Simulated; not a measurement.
Reactions of CH8GeO2Si (`O[SiH](O)[CH2][GeH3]`).

Isolated molecules relaxed with PBE0-D4/def2-TZVP; ΔE leaves out vibrations. CBS: MP2 limit from def2 TZ/QZ plus the TZ coupled-cluster correction, frozen cores. This one scheme is used for every species. DFT in def2-TZVPP. def2 core potentials past Kr. For Ge, Mg, Sn outer-core shells are correlated without core-valence functions, which leaves a few kJ/mol of doubt a bond. Scalar relativity is left out up to krypton. One conformer a species, not always the lowest.

```
                                                                                reaction  PBE-D4 (kJ/mol)  ωB97M-V (kJ/mol)  B2PLYP (kJ/mol)  HF/CBS(def2) (kJ/mol)  CCSD(T)/CBS(def2) (kJ/mol)
            `O[SiH](O)[CH2][GeH3]` + `[MgH][Cl]` → `O[SiH2][CH2][GeH3]` + `[OH][Mg][Cl]`                8                11                2                      8                          -1
`O[SiH](O)[CH2][GeH3]` + silicon tetrachloride → `Cl[Si](Cl)(Cl)[GeH3]` + `O[SiH](O)CCl`              124               142              138                    141                         141
   `O[SiH](O)[CH2][GeH3]` + `[CH3][Al]([F])[F]` → `[CH3][Al]([F])[GeH3]` + `O[SiH](O)CF`              247               269              271                    269                         279
                 `O[SiH](O)[CH2][GeH3]` + `[NH2][AlH2]` → `[AlH2][GeH3]` + `NC[SiH](O)O`              142               161              163                    163                         164
         `O[SiH](O)[CH2][GeH3]` + `CO[SiH](C)O` → `C[SiH](O)O[SiH](O)O` + `C[CH2][GeH3]`             -164              -175             -178                   -188                        -180
  `O[SiH](O)[CH2][GeH3]` + `[F][SnH]([F])[F]` → `[F][Sn]([F])([F])[GeH3]` + `C[SiH](O)O`              -85               -75              -81                    -74                         -74
               `O[SiH](O)[CH2][GeH3]` + `N[SiH2]F` → `O[SiH](O)N[SiH2]F` + `[CH3][GeH3]`              -61               -66              -68                    -76                         -66
```

Largest T1 diagnostic: 0.015, for `[F][SnH]([F])[F]`.

Wall times of runs on species here (3 to 15 atoms): PBE-D4/def2-TZVPP single point (22 runs), 0.4 to 15 s each on 2 to 4 threads, plus one NVIDIA H100 GPU for 4 of the runs; B97M-V/def2-TZVPP single point (15 runs), 1.2 to 17 s each on 2 to 4 threads; PBE0-D4/def2-TZVP relaxation (22 runs), 1.7 to 78 s each on 2 to 4 threads, plus one NVIDIA H100 GPU for 4 of the runs; PBE0-D4/def2-TZVP vibrational analysis (15 runs), 3.8 s to 4.9 min each on 2 to 4 threads. They ran on various AMD EPYC and Arm Neoverse processors (where recorded). Some hosts and some GPUs were shared, and the program was a development build.
